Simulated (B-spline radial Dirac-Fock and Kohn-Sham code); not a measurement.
Binding energies of Md⁺ in different valence configurations

Model: Dirac-Fock ΔSCF + Breit + QED. Program: a radial atomic solver. Electron correlation is not included.

Reference: the tabulated ground configuration [Rn] 5f13 7s1, with 3p3/2 5573.8 eV, 3d3/2 4902.8 eV, 3d5/2 4630.1 eV, 4d5/2 1050.9 eV, 5p1/2 400.6 eV, 6p3/2 33.38 eV, Kα1 124166.4 eV, Kβ1 139959.4 eV, Lα1 16736.7 eV, Lβ2 20315.9 eV.

Shifts from the reference in eV.

```
    configuration  average energy   3p3/2   3d3/2   3d5/2   4d5/2   5p1/2  6p3/2    Kα1    Kβ1    Lα1    Lβ2
    [Rn] 5f12 7s2           +3.01   +8.86   +8.79   +8.82   +8.79   +8.53  +4.73  -0.47  -0.85  -0.34  -0.31
[Rn] 5f11 6d2 7s1          +14.54  +14.28  +14.15  +14.20  +14.14  +13.53  +6.43  -0.81  -1.68  -0.80  -0.74
        [Rn] 5f14           +2.52   -8.05   -7.98   -8.01   -8.02   -7.87  -4.61  +0.42  +0.75  +0.30  +0.30
    [Rn] 5f13 6d1           +3.39   -1.34   -1.34   -1.34   -1.33   -1.35  -1.12  +0.09  +0.07  -0.03  -0.04
```

Values without a named source are computed, but for edge energies of neutral atoms, which are taken from tables.
